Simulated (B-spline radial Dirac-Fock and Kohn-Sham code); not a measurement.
# Magnetic form factor of the 4d shell of Sg⁶¹⁺

System: seaborgium as Sg⁶¹⁺, [Kr] 4d9 (predicted ground configuration).

These are calculated numbers from a radial atomic solver; the model is configuration-average Dirac-Fock orbitals. ⟨j_K⟩ is the integral of the 4d radial density with the spherical Bessel function j_K(4πsr), s = sin θ/λ.

| s (Å⁻¹) | ⟨j0⟩ | ⟨j2⟩ | ⟨j4⟩ |
| --- | --- | --- | --- |
| 0 | 1.0000 | 0.0000 | 0.0000 |
| 0.05 | 0.9986 | 0.0006 | 0.0000 |
| 0.1 | 0.9944 | 0.0022 | 0.0000 |
| 0.15 | 0.9874 | 0.0050 | 0.0000 |
| 0.2 | 0.9777 | 0.0089 | 0.0000 |
| 0.25 | 0.9653 | 0.0138 | 0.0001 |
| 0.3 | 0.9504 | 0.0197 | 0.0001 |
| 0.35 | 0.9330 | 0.0265 | 0.0003 |
| 0.4 | 0.9133 | 0.0341 | 0.0004 |
| 0.45 | 0.8914 | 0.0425 | 0.0007 |
| 0.5 | 0.8675 | 0.0516 | 0.0010 |
| 0.6 | 0.8142 | 0.0715 | 0.0021 |
| 0.7 | 0.7549 | 0.0929 | 0.0037 |
| 0.8 | 0.6911 | 0.1151 | 0.0060 |
| 0.9 | 0.6244 | 0.1373 | 0.0092 |
| 1 | 0.5565 | 0.1585 | 0.0132 |
| 1.1 | 0.4888 | 0.1781 | 0.0183 |
| 1.2 | 0.4226 | 0.1955 | 0.0242 |
| 1.4 | 0.2997 | 0.2216 | 0.0387 |
| 1.6 | 0.1952 | 0.2343 | 0.0558 |

Radial moments of the shell: ⟨r²⟩ = 0.07649, ⟨r⁴⟩ = 0.008562, ⟨r⁶⟩ = 0.001255 in powers of bohr.
